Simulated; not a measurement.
## Nudged elastic band run: CH4AlFS

Input:

```yaml
crystal:
  periodic: [false, false, false]
  atoms:
    - { symbol: F, position_ang: [-2.098954, 0.658007, -1.346886] }
    - { symbol: Al, position_ang: [-0.543963, 1.100767, -0.791273] }
    - { symbol: C, position_ang: [0.505103, -0.155463, 0.303218] }
    - { symbol: S, position_ang: [-0.439902, -1.756128, 0.580975] }
    - { symbol: H, position_ang: [-0.029814, 2.553865, -1.21226] }
    - { symbol: H, position_ang: [0.735609, 0.3118, 1.26819] }
    - { symbol: H, position_ang: [1.455082, -0.368025, -0.201755] }
    - { symbol: H, position_ang: [0.508939, -2.401924, 1.343792] }
basis:
  gaussian: { orbitals: "6-31G" }
hamiltonian:
  xc: pbe0
neb:
  order_check: false
  images: 7
  f_tol: 0.05
  max_iterations: 60
  initial_path: linear
  final_atoms:
    - { symbol: F, position_ang: [-1.72974391, 2.11751609, -0.26186356] }
    - { symbol: Al, position_ang: [-0.54233718, 1.02506853, -0.83999854] }
    - { symbol: C, position_ang: [0.41081656, -0.06310099, 0.49947058] }
    - { symbol: S, position_ang: [0.28323118, -1.84023984, -0.13803253] }
    - { symbol: H, position_ang: [-0.33255404, 0.9826669, -2.41939348] }
    - { symbol: H, position_ang: [-0.08720714, 0.01429599, 1.47046094] }
    - { symbol: H, position_ang: [1.46445506, 0.20749434, 0.61396633] }
    - { symbol: H, position_ang: [0.62543947, -2.50080202, 1.01939127] }
```

Command:

```bash
$ dft run input.yaml --threads 1 --pin off --max-ram 2048MiB --backend cpu --events-out ev --progress --plain --runs-dir out
```

Output, in part (warnings, iteration lines, the closing report on the highest movable image, with atoms numbered from 0):

```
NEB end point (image 0): max|allowed force component| = 6.258e-3 eV/Å (the criterion of neb.relax_end_points is 1.000e-2)
NEB end point (image 8): max|allowed force component| = 3.129e-3 eV/Å (the criterion of neb.relax_end_points is 1.000e-2)
NEB iter   1: max|band force component| = 1.815e1 eV/Å  barrier→ = 3.8454 eV  barrier← = 3.8889 eV  Δτ_max = 0.1545 Å  (196 SCF iters)
NEB iter   2: max|band force component| = 7.912e0 eV/Å  barrier→ = 1.0227 eV  barrier← = 1.0662 eV  Δτ_max = 0.1343 Å  (180 SCF iters)
NEB iter   3: max|band force component| = 2.993e0 eV/Å  barrier→ = 0.2078 eV  barrier← = 0.2513 eV  Δτ_max = 0.1263 Å  (176 SCF iters)
NEB iter   4: max|band force component| = 7.922e-1 eV/Å  barrier→ = 0.0252 eV  barrier← = 0.0687 eV  Δτ_max = 0.0799 Å  (178 SCF iters)
NEB iter   5: max|band force component| = 1.086e-1 eV/Å  barrier→ = 0.0003 eV  barrier← = 0.0438 eV  CI = image 1  Δτ_max = 0.0137 Å  (162 SCF iters)
NEB iter   6: max|band force component| = 6.408e-2 eV/Å  barrier→ = 0.0001 eV  barrier← = 0.0436 eV  CI = image 1  Δτ_max = 0.0131 Å  (150 SCF iters)
NEB iter   7: max|band force component| = 2.036e-2 eV/Å  barrier→ = 0.0001 eV  barrier← = 0.0436 eV  CI = image 1  Δτ_max = 0.0000 Å  (317 SCF iters)
Total energy: -21239.05667493 eV, -780.5209364539 hartree
Atom 0 at    -2.193227     0.744786    -1.142207 Å, force     0.004819    -0.000046     0.001175 eV/Å
Atom 1 at    -0.562157     1.102312    -0.774686 Å, force    -0.004886    -0.001775    -0.002343 eV/Å
Atom 2 at     0.485932    -0.134544     0.342484 Å, force    -0.002914     0.000213     0.000959 eV/Å
Atom 3 at    -0.355782    -1.812375     0.452503 Å, force    -0.004176     0.000781    -0.000154 eV/Å
Atom 4 at     0.012786     2.468218    -1.371449 Å, force    -0.000443     0.002283    -0.001478 eV/Å
Atom 5 at     0.605602     0.282426     1.349648 Å, force     0.001110     0.000984     0.003730 eV/Å
Atom 6 at     1.483758    -0.247382    -0.096816 Å, force     0.004643    -0.000416    -0.001265 eV/Å
Atom 7 at     0.615188    -2.460542     1.184524 Å, force     0.001848    -0.002023    -0.000624 eV/Å
Dipole moment:     0.756322     0.235193     0.244115 e Å
```

The forces met the threshold. The top lies less than 8 meV above the higher end, about what the thresholds resolve: that end is a shoulder or a very shallow well. Another band between the same ends (7 images) ends at a top of the same energy, where a vibrational analysis finds no clearly imaginary modes. Limits of this set-up: no polarisation functions.

Final band (atoms are numbered from 1 in the order of the input):

| image | path coordinate (Å) | energy (eV) | dihedral H5–Al2–C3–H6 (°) |
| --- | --- | --- | --- |
| 0 | 0.00 | 0.000 | 59 |
| 1 | 0.44 | 0.000 | 74 |
| 2 | 0.88 | -0.001 | 90 |
| 3 | 1.32 | -0.005 | 106 |
| 4 | 1.75 | -0.013 | 123 |
| 5 | 2.19 | -0.021 | 140 |
| 6 | 2.63 | -0.030 | 158 |
| 7 | 3.07 | -0.040 | 176 |
| 8 | 3.51 | -0.043 | -167 |

The run took 2.4 min on 1 thread of Intel(R) Xeon(R) Platinum 8259CL CPU @ 2.50GHz (Skylake/Cascade Lake), on a shared host, peak memory 0.14 GiB.
